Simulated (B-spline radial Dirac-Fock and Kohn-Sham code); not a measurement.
Model: relativistic Hartree-Fock (Dirac-Fock) wave functions, averaged over the configuration. Program: an atomic code on a B-spline grid.

Question: This computed X-ray form factor belongs to an atom or ion in its tabulated ground configuration. Which?

```tsv
sin θ/λ (Å⁻¹)	f₀
0.05	64.829
0.07	64.665
0.1	64.321
0.12	64.026
0.17	63.075
0.3	59.361
0.44	53.994
0.53	50.204
0.64	45.557
```

Answer: Rn²¹⁺, with 65 electrons in [Kr] 4d10 4f14 5s2 5p3. f₀ tends to the number of electrons as s goes to zero, which the first rows give only roughly, and the rate of fall reflects the nuclear charge, 86.
